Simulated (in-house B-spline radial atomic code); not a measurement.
Ionisation energies with and without relativity, with size and susceptibility from the Dirac run. Dirac energy differences include first-order Breit, QED and recoil terms. NIST's values go from ground level to ground level; the uncertainty of those that are theory runs from under 0.1 % in few-electron ions to several per cent in heavy many-electron ones. Computed with a radial B-spline atomic code at the basis-set limit: non-relativistic Hartree-Fock and Dirac-Hartree-Fock, averages of the configuration (point nuclei without relativity, finite nuclei with it).

For ions that NIST doesn't list, the configuration is carried over from the isoelectronic series.

```json
{"ion": "Ne3+", "configuration": "[He] 2s2 2p3", "configuration after": "[He] 2s2 2p2", "ionisation non-relativistic (eV)": "93.30", "ionisation Dirac Breit and QED (eV)": "93.29", "tabulated value (eV)": "97.19", "tabulated kind": "semi-empirical", "radius at density 0.001 (bohr)": "2.155", "diamagnetic susceptibility (10⁻⁶ cm³/mol)": "-2.8975"}
{"ion": "Hg3+", "configuration": "[Xe] 4f14 5d9", "configuration after": "[Xe] 4f14 5d8", "ionisation non-relativistic (eV)": "49.65", "ionisation Dirac Breit and QED (eV)": "48.15", "tabulated value (eV)": "48.55", "tabulated kind": "measured", "radius at density 0.001 (bohr)": "3.215", "diamagnetic susceptibility (10⁻⁶ cm³/mol)": "-29.517"}
{"ion": "Mt3+", "configuration": "[Rn] 5f14 6d5 7s1", "configuration after": "[Rn] 5f14 6d5", "ionisation non-relativistic (eV)": "29.59", "ionisation Dirac Breit and QED (eV)": "37.42", "tabulated value (eV)": "-", "tabulated kind": "-", "radius at density 0.001 (bohr)": "3.75", "diamagnetic susceptibility (10⁻⁶ cm³/mol)": "-44.097"}
```

Time and hardware: 12 timed runs behind this took 0.02 to 2.1 s of wall time each (median 0.46 s), on one thread (processor not recorded).
